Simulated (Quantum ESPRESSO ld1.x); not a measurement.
Results of a calculation; reference values are marked as such.
All-electron atom: Am in [Rn] 5f7 7s2. Level of theory: scalar-relativistic Kohn-Sham, BLYP, spin-unpolarised, spherical densities, point nucleus (ld1.x of Quantum ESPRESSO 7.5).

Normalised radial functions P(r) = r R(r), r in bohr:

| r | 5p | 6s |
|---|---|---|
| 0.001391 | 0.0105 | 0.0903 |
| 0.001632 | 0.0135 | 0.0982 |
| 0.001915 | 0.0173 | 0.1062 |
| 0.002248 | 0.0223 | 0.1141 |
| 0.002638 | 0.0285 | 0.1215 |
| 0.003095 | 0.0365 | 0.1281 |
| 0.003632 | 0.0466 | 0.1333 |
| 0.004263 | 0.0594 | 0.1364 |
| 0.005042 | 0.0761 | 0.1366 |
| 0.005917 | 0.0959 | 0.1329 |
| 0.006944 | 0.1201 | 0.1244 |
| 0.008149 | 0.1491 | 0.1101 |
| 0.009563 | 0.1833 | 0.0890 |
| 0.01122 | 0.2226 | 0.0605 |
| 0.01317 | 0.2660 | 0.0245 |
| 0.01545 | 0.3118 | -0.0184 |
| 0.01814 | 0.3567 | -0.0660 |
| 0.02145 | 0.3972 | -0.1171 |
| 0.02518 | 0.4220 | -0.1610 |
| 0.02954 | 0.4238 | -0.1927 |
| 0.03467 | 0.3922 | -0.2036 |
| 0.04069 | 0.3176 | -0.1853 |
| 0.04775 | 0.1942 | -0.1324 |
| 0.05603 | 0.0242 | -0.0455 |
| 0.06575 | -0.1771 | 0.0651 |
| 0.07716 | -0.3784 | 0.1782 |
| 0.09128 | -0.5388 | 0.2652 |
| 0.1071 | -0.5868 | 0.2826 |
| 0.1257 | -0.4877 | 0.2122 |
| 0.1475 | -0.2307 | 0.0562 |
| 0.1731 | 0.1417 | -0.1467 |
| 0.2031 | 0.5288 | -0.3250 |
| 0.2384 | 0.7939 | -0.3965 |
| 0.2797 | 0.8124 | -0.3059 |
| 0.3283 | 0.5304 | -0.0613 |
| 0.3883 | -0.0285 | 0.2688 |
| 0.4557 | -0.6503 | 0.5134 |
| 0.5348 | -1.1641 | 0.5638 |
| 0.6276 | -1.4226 | 0.3683 |
| 0.7365 | -1.3848 | -0.0217 |
| 0.8643 | -1.1230 | -0.4734 |
| 1.014 | -0.7707 | -0.8382 |
| 1.19 | -0.4489 | -1.0177 |
| 1.397 | -0.2207 | -0.9954 |
| 1.652 | -0.0861 | -0.8128 |
| 1.939 | -0.0286 | -0.5757 |
| 2.275 | -0.0076 | -0.3531 |
| 2.67 | -0.0016 | -0.1870 |
| 3.133 | -0.0002 | -0.0846 |
| 3.677 | 0.0000 | -0.0322 |
| 4.315 | 0.0000 | -0.0101 |
| 5.064 | 0.0000 | -0.0025 |
| 5.942 | 0.0000 | -0.0005 |
| 7.03 | 0.0000 | -0.0001 |
| 8.249 | 0.0000 | 0.0000 |
| 9.681 | 0.0000 | 0.0000 |
| 11.36 | 0.0000 | 0.0000 |
| 13.33 | 0.0000 | 0.0000 |

5p: eigenvalue -232.53 eV, 3 radial nodes at r = 0.0572, 0.163, 0.385 bohr, <r> = 0.706 bohr, 90 % of the charge inside 1.00 bohr. 6s: eigenvalue -50.633 eV, 5 radial nodes at r = 0.0145, 0.0600, 0.154, 0.339, 0.731 bohr, <r> = 1.38 bohr, 90 % of the charge inside 1.97 bohr.

Time and hardware: the calculation behind this needed 1.5 s on one thread of Intel Xeon at 2.6 GHz. The host was shared, so the time is rough.
